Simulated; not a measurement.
## Ligand exchange: CBrF3 + SiH2(OH)(SiH3) → CHF3O + SiH2(SiH3)Br

Species: CBrF3 (bromofluoroform) `FC(F)(F)Br`, singlet; SiH2(OH)(SiH3) (disilanol), singlet; CHF3O `OC(F)(F)F`, singlet; SiH2(SiH3)Br, singlet. The partners trade Br for OH: C–Br and Si–OH bonds give way to C–OH and Si–Br.

Shapes, held fixed at every level: PBE0-D4/def2-TZVP. Flexible molecules stand in one conformer, not always the lowest. Programs: an electronic-structure code. The zero-point and thermal change to 298 K, harmonic and unscaled (PBE0-D4/def2-TZVP), is +4.0 kJ/mol.

Task: Estimate ΔH(298 K) of this reaction.

Result: The highest level, CCSD(T)/def2-TZVPP, gives ΔH(298 K) = -66.1 kJ/mol; the levels span -104.9 to -63.6. The column of differences is taken from that level and isn't an error. No measured value is set beside it here. Relativity is left out for Br unless named. Correlated rows may include outer-core shells of Br, which these sets cover unevenly. Core time is wall time times threads, on shared x86 and Arm servers, and rough.

| level | kind | ΔH(298 K) (kJ/mol) | less CCSD(T)/def2-TZVPP | core time (sum over the molecules) |
| --- | --- | --- | --- | --- |
| SPW92/def2-TZVPP | LDA | -64.5 | +1.6 | 10 s |
| r2SCAN-D4/def2-TZVPP | meta-GGA | -63.6 | +2.5 | 33 s |
| BHLYP-D4/def2-TZVPP | global hybrid | -72.8 | -6.7 | 25 s |
| r2SCAN0-D4/def2-TZVPP | global hybrid | -74.1 | -8.0 | 36 s |
| wB97M-V/def2-TZVPP | range-separated hybrid | -66.2 | -0.1 | 79 s |
| CCSD/def2-SVP | coupled cluster or CI | -104.9 | -38.8 | – |
| CCSD/def2-TZVPP | coupled cluster or CI | -69.3 | -3.2 | – |
| CCSD(T)/def2-TZVPP | coupled cluster or CI | -66.1 | 0.0 | 5.3 min |

Run times: 32 timed runs behind this (inputs of 5 to 9 atoms) took 0.75 s to 2.9 min of wall time each (median 3.8 s), on 2 to 4 threads of AMD EPYC 7R13 or Arm Neoverse V2 (where recorded), plus one NVIDIA H100 GPU for one of the runs. Among them: BHLYP-D4/def2-TZVPP single point (4 runs), 1.4 to 3.9 s each on 2 to 4 threads; PBE0-D4/def2-TZVP vibrational analysis (4 runs), 26 s to 2.9 min each on 2 to 4 threads. Each time covers all that its run computed. Some hosts and some GPUs were shared, and the program was a development build.
